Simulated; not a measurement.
Gas-phase electronic energies from the program, PBE0-D4/def2-TZVP geometries. CCSD(T)/CBS is the MP2 limit (def2-TZVPP, def2-QZVPP) plus CCSD(T) − MP2 in def2-TZVPP, frozen cores. This one scheme is used for every species. Functionals use def2-TZVPP. B3LYP here is the variant with VWN-RPA as its local correlation; programs differ in this. HSE06 is defined as in plane-wave codes. One conformer a species, not always the lowest.

Consider the ligand exchange at the Al–C bond: `[NH2][AlH][CH]=S` + `C=N` → `C=[N][AlH][NH2]` + `C=S`.

Q: Is it downhill or uphill in electronic energy at CCSD(T)/CBS, and by how much? (Estimate.)

A: Computed: Downhill: ΔE = -0.57 eV.

Q: What do these levels give: revPBE-D4, B97M-V, B3LYP-D4, r2SCANh-D4, HSE06-D4, PBE-QIDH, r2SCAN, r2SCANh, r2SCAN0, MP2/def2-SVP, CCSD/def2-TZVPP, MP2/def2-QZVPP? (An estimate is asked.)

A: Computed: revPBE-D4 -0.54, B97M-V -0.63, B3LYP-D4 -0.64, r2SCANh-D4 -0.63, HSE06-D4 -0.57, PBE-QIDH -0.60, r2SCAN -0.63, r2SCANh -0.64, r2SCAN0 -0.64, MP2/def2-SVP -0.60, CCSD/def2-TZVPP -0.60, MP2/def2-QZVPP -0.61 eV.

Largest T1 diagnostic among the species: 0.016.

Leaving LDA and LC-ωPBE aside and taking each functional with its dispersion term where it has one, the values, not all of them listed here, spread over 0.13 eV, from CAM-B3LYP-D4 to revPBE-D4. From BLYP to BHLYP (50 % exact exchange), in def2-TZVPP and without D4, ΔE moves by −0.04 eV.

Wall-clock times of runs on species here (4 to 9 atoms): CCSD(T)/def2-SVP single point (4 runs), 0.3 to 2.6 s each; CAM-B3LYP-D4/def2-TZVPP single point (4 runs), 0.75 to 3.3 s each; CCSD(T)/def2-TZVPP single point (4 runs), 1.8 to 65 s each; PBE0-D4/def2-TZVP vibrational analysis (4 runs), 11 s to 2 min each. They ran on 2 threads of Arm Neoverse V1 or Intel Xeon 6975P-C (where recorded). Some hosts were shared with other jobs. The program was a development build.
